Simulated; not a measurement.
Reactions of Cl$_{2}$FSb (`[F][Sb]([Cl])[Cl]`).

Gas-phase electronic energies from the program, PBE0-D4/def2-TZVP geometries. CCSD(T)/CBS adds triple-zeta CCSD(T) − MP2 to the extrapolated MP2 energy (def2 sets, frozen cores). def2 core potentials past Kr. For Br, Sb outer-core shells are correlated without core-valence functions, which leaves a few kJ/mol of doubt a bond. Scalar relativity is left out up to krypton. Each species was taken in one conformer, which may not be the lowest.

**Question.** Order these by ΔE at CCSD(T)/CBS, lowest first. (Estimate.)
A. `[F][Sb]([Cl])[Cl]` + `ClCBr` → `[Cl][Sb]([Cl])[Cl]` + `FCBr`
B. `[F][Sb]([Cl])[Cl]` + `CO[Si](C)(O)Cl` → `C[O][Sb]([Cl])[Cl]` + `C[Si](O)(F)Cl`
C. `[F][Sb]([Cl])[Cl]` + `[F][Sb]([F])[SiH3]` → `[SiH3][Sb]([Cl])[Cl]` + `[F][Sb]([F])[F]`

**Answer.** C (-9.7 kcal/mol), B (-6.5 kcal/mol), A (-0.4 kcal/mol).

Largest T1 diagnostic: 0.015, for `[F][Sb]([F])[F]`.

Wall-clock times of runs on species here: PBE0-D4/def2-TZVP vibrational analysis (9 runs), 14 s to 7 min each. They ran on 2 to 4 threads of various AMD EPYC and Arm Neoverse processors (where recorded). Some shared hosts; development build.
